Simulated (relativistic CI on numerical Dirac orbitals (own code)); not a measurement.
# Bh102+: sensitivity of the levels to the model

Base calculation: Dirac-Coulomb-Breit CI, KLI orbitals optimised for each configuration, a model potential for QED, unscaled Slater integrals.

Configurations in the expansion (outside the closed core 1s2): 2s²2p, 2s2p², 2p³, 2s²3s, 2s²3p, 2s²3d, 2p²3s, 2p²3p, 2s2p3s, 2p²3d, 2s2p3p, 2s²4s, 2s2p3d, 2s²4p, 2s²4d, 2s²4f. Levels of other configurations are missing.

The lowest level and the first level of each name with at least 55 % of one term (blank where a level has no safe partner in the second run):

| Level | Base (eV) | Shift (eV) |
| --- | --- | --- |
| 2s²2p ²P°1/2 | 0.0 | 0.0 |
| 2s²2p ²P°3/2 | 8889.1 | +7.4 |
| 2s2p² ⁴P3/2 | 9242.3 | +68.2 |
| 2s2p² ²D5/2 | 9280.2 | +68.2 |
| 2s2p² ²D3/2 | 9420.6 | +68.3 |
| 2s2p² ²P1/2 | 9425.2 | +68.3 |
| 2s2p² ⁴P5/2 | 18159.6 | +74.6 |
| 2s2p² ²S1/2 | 18351.5 | +74.7 |
| 2s2p² ²P3/2 | 18353.6 | +74.7 |
| 2p³ ⁴S°3/2 | 18739.7 | +136.8 |
| 2p³ ²D°5/2 | 18753.7 | +136.8 |
| 2p³ ²P°1/2 | 18863.3 | +136.9 |
| 2s²3s ²S1/2 | 27091.8 | +2.8 |
| 2s²3p ²P°1/2 | 27248.1 | +22.1 |

At this charge energies of transitions that change n are usually good to better than 1 %, and those within a shell (Δn = 0) to a few per cent.

(1) One thing was changed in a second run, which moved the levels as shown. Which?
A. configuration mixing switched off
B. Breit term removed
C. QED terms removed
D. non-relativistic limit

## Answers

(1) C. QED terms removed. QED shifts follow the density of s (and p1/2) electrons at the nucleus, so configurations move by their count of such electrons; where none moves, the smaller shifts of p3/2 electrons and of j = l + 1/2 against j = l − 1/2 set the pattern.

LS names give the leading component of a level, which can be under half, so a name can repeat, a term be missing and a line seem to break the LS rules.

Run times: of two timed runs behind this, the shorter needed 0.16 s of wall time and the longer 0.41 s, on one thread (processor not recorded).
